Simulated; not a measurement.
Values are calculated unless marked as measured or tabulated.
Question: The mean radii <r> (bohr) of the occupied orbitals of an atom or ion are listed with their occupations. Code: a radial shooting solver on a logarithmic mesh with Libxc functionals. Model: non-relativistic Kohn-Sham, PBE, spin-polarised, spherical densities, point nucleus.

orbital  occ.      <r>
1s down     1  0.01699
1s up       1  0.01699
2s up       1  0.07121
2s down     1  0.07120
2p up       3  0.06007
2p down     3  0.06007
3s up       1   0.1774
3s down     1   0.1773
3p up       3   0.1684
3p down     3   0.1683
3d up       5   0.1461
3d down     5   0.1460
4s up       1   0.3723
4s down     1   0.3726
4p up       3   0.3708
4p down     3   0.3712
4d up       5   0.3646
4d down     5   0.3650
4f up       7   0.3445
4f down     4   0.3451

Name the element and its charge. Open shells, if any, are filled with parallel spins first.

Answer: Z = 89, actinium, charge +32: Ac32+ in [Kr] 4d10 4f11. The 1s radius gives Z: for a bare nucleus <r> = 1.5/Z, 0.01685 bohr for Z = 89, and screening makes it slightly larger (0.01699 here). The occupations add up to 57, and the charge is Z minus that.

Cost: the calculation behind this took 0.15 s of wall time on one thread (processor not recorded).
